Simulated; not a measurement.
Computed with an electronic-structure code on PBE0-D4/def2-TZVP structures; ΔE is electronic, products minus reactants. CCSD(T)/CBS adds triple-zeta CCSD(T) − MP2 to the extrapolated MP2 energy (def2 sets, frozen cores). This one scheme is used for every species. Functionals use def2-TZVPP. One conformer a species, not always the lowest.

Reaction (formal exchange of groups at a C–C bond): `C#CCC[SiH3]` + ethane → `C#CCCC` + `C[SiH3]`

Is it downhill or uphill in electronic energy at CCSD(T)/CBS, and by how much? (Estimate.)

Computed: Downhill: ΔE = -13.4 kJ/mol.

What do these levels give: ωB97M-V, HF/def2-TZVPP, MP2/def2-TZVPP, SCS-MP2/def2-QZVPP, HF/CBS(def2), MP2/CBS(def2)? (Best estimate.)

The calculation gave: ωB97M-V -13.6, HF/def2-TZVPP -14.7, MP2/def2-TZVPP -13.6, SCS-MP2/def2-QZVPP -13.1, HF/CBS(def2) -14.8, MP2/CBS(def2) -13.5 kJ/mol.

Largest T1 diagnostic among the species: 0.011.

Wall-clock time of a run on species here: CCSD(T)/def2-QZVPP single point, 4.8 min. It ran on 2 threads (processor not recorded). Development build of the program.
